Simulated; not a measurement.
A set of 12 reactions (substitution), with CCSD(T)/CBS values in kJ/mol:

```tsv
reaction	ΔE
`CCBr` + HI → `BrCI` + CH₄	15.4
`C[Si@@H]1S[Si@@H]1N` + `CCCS` → `CCCSC` + `N[SiH]1[SiH2]S1`	49.5
`F[CH2][SnH3]` + `NBF` → `FBN[CH2][SnH3]` + H–F	-34.2
`OC(O)I` + NH₃ → `NC(O)O` + HI	-13.9
`C[SiH2]C(F)F` + NH₃ → `C[SiH2]C(N)F` + H–F	-29.3
`FCC(F)(F)C(F)(F)C(F)F` + H–F → `FCC(F)(F)F` + `FC(F)C(F)F`	-7.8
`C[Se][SiH2]Cl` + `C[O][Mg][OH]` → `C[O][Mg][O]C` + `Cl[SiH2][SeH]`	61.7
`CNC1C=N1` + H–F → `FC1C=N1` + CH₃NH₂	29.2
`[SiH3]CC=S` + `B[SiH2]O` → `B[SiH2]OC[SiH3]` + `C=S`	97.6
`COC(C)C` + H₂S → `COC(C)S` + CH₄	-4.4
`O=CC[SiH2]O` + `OCF` → `O=CCOCF` + `O[SiH3]`	100.3
`c1ccc(CCc2ccccc2)cc1` + H–F → `Fc1ccccc1` + `CCc1ccccc1`	54.1
```

Computed with an electronic-structure code on PBE0-D4/def2-TZVP structures; ΔE is electronic, products minus reactants. CCSD(T)/CBS is the MP2 limit (def2-TZVPP, def2-QZVPP) plus CCSD(T) − MP2 in def2-TZVPP, frozen cores. This one scheme is used for every species. DFT in def2-TZVPP. B3LYP here is the variant with VWN-RPA as its local correlation; programs differ in this. def2 core potentials past Kr. For Br, I, Mg, Se, Sn outer-core shells are correlated without core-valence functions, which leaves a few kJ/mol of doubt a bond. Scalar relativity is left out up to krypton. Each species was taken in one conformer, which may not be the lowest.

**Question.** Give the mean, mean absolute and largest difference (level minus CCSD(T)/CBS, kJ/mol) for: PBE-D4, r2SCAN-D4, B3LYP-D4, B2PLYP, PBE, PBE0, B3LYP, MP2/def2-TZVPP, CCSD/def2-TZVPP, HF/def2-QZVPP, MP2/def2-QZVPP, SCS-MP2/def2-QZVPP, MP2/CBS(def2), CCSD/CBS(def2). (Best estimate.)

**Answer.** Computed: 
```
             level  mean  mean absolute  largest
            PBE-D4  -2.2            6.9    -20.5
         r2SCAN-D4  -1.8            8.3    -24.4
          B3LYP-D4  -3.3            7.2    -18.5
            B2PLYP  -3.7            8.0    -24.7
               PBE  -4.5           10.3    -38.9
              PBE0  -3.9            9.5    -31.8
             B3LYP  -6.7           13.8    -45.7
    MP2/def2-TZVPP   2.3            5.1     16.2
   CCSD/def2-TZVPP  -2.3            7.0    -13.0
     HF/def2-QZVPP  -9.8           22.8    -45.8
    MP2/def2-QZVPP   3.0            6.8     18.6
SCS-MP2/def2-QZVPP  -0.4            1.8     -6.4
     MP2/CBS(def2)   3.5            8.4     20.1
    CCSD/CBS(def2)  -1.1            3.2     -5.8
```

The largest T1 diagnostic in the set is 0.016, for `C=S` (customary mark 0.02).

CCSD(T)/CBS is a level of theory with its own doubt, and the functionals carry their triple-zeta basis error, so these figures describe this set and don't rank the functionals.

Wall times of runs on species here (2 to 28 atoms): PBE-D4/def2-TZVPP single point (41 runs), 0.2 to 5.5 s each on 2 to 10 threads, plus one NVIDIA H100 GPU for 3 of the runs; r2SCAN-D4/def2-TZVPP single point (41 runs), 0.45 to 11 s each on 2 to 10 threads, plus one NVIDIA H100 GPU for 3 of the runs; MP2/def2-QZVPP single point (33 runs), 4.3 to 55 s each on 2 to 10 threads, plus one NVIDIA H100 GPU for 3 of the runs; CCSD(T)/def2-TZVPP single point (41 runs), 0.25 s to 14 min each on 2 to 10 threads, plus one NVIDIA H100 GPU for 4 of the runs. They ran on various AMD EPYC, Arm Neoverse and Intel Xeon processors (where recorded). Some hosts and some GPUs were shared, and the program was a development build.
